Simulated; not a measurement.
Reactions of CH7BSSi, SMILES `[SiH3]CBS`.

Computed with an electronic-structure code on PBE0-D4/def2-TZVP structures; ΔE is electronic, products minus reactants. CBS: MP2 limit from def2 TZ/QZ plus the TZ coupled-cluster correction, frozen cores. This one scheme is used for every species. Functionals use def2-TZVPP. Open shells (•) are unrestricted, without spin–orbit coupling. One conformer a species, not always the lowest.

```tsv
reaction	CCSD/CBS(def2) (kJ/mol)	r2SCAN-D4 (kJ/mol)	MP2/CBS(def2) (kJ/mol)
`[SiH3]CBS` + H₂ → `BS` + `C[SiH3]`	-9	-1	3
`[SiH3]CBS` + `C=C` → `C=CBC[SiH3]` + H₂S	71	76	74
`[SiH3]CBS` → `[BH]S`• + `[CH2][SiH3]`•	445	423	476
`[SiH3]CBS` + `[OH][AlH][Cl]` → `SB[O][AlH][Cl]` + `C[SiH3]`	-107	-107	-102
`[SiH3]CBS` + H₂O → `OBC[SiH3]` + H₂S	-47	-46	-39
`[SiH3]CBS` + H–F → `FBC[SiH3]` + H₂S	-54	-54	-42
`[SiH3]CBS` + H–F → `FBS` + `C[SiH3]`	-110	-117	-101
`[SiH3]CBS` + `C=C=C(O)Cl` → `C=C=C(Cl)O[SiH3]` + `CBS`	-78	-73	-78
```

Give the CCSD(T)/CBS values in the same order. (Best estimate.)

The program gave: -4, 72, 456, -104, -44, -49, -106, -75 kJ/mol.

Largest T1 diagnostic: 0.018, for `[BH]S`•.

Wall-clock times of runs on species here: PBE0-D4/def2-TZVP vibrational analysis (18 runs), 0.15 s to 3.5 min each. They ran on 2 to 4 threads of various AMD EPYC, Arm Neoverse and Intel Xeon processors (where recorded). Some shared hosts; development build.
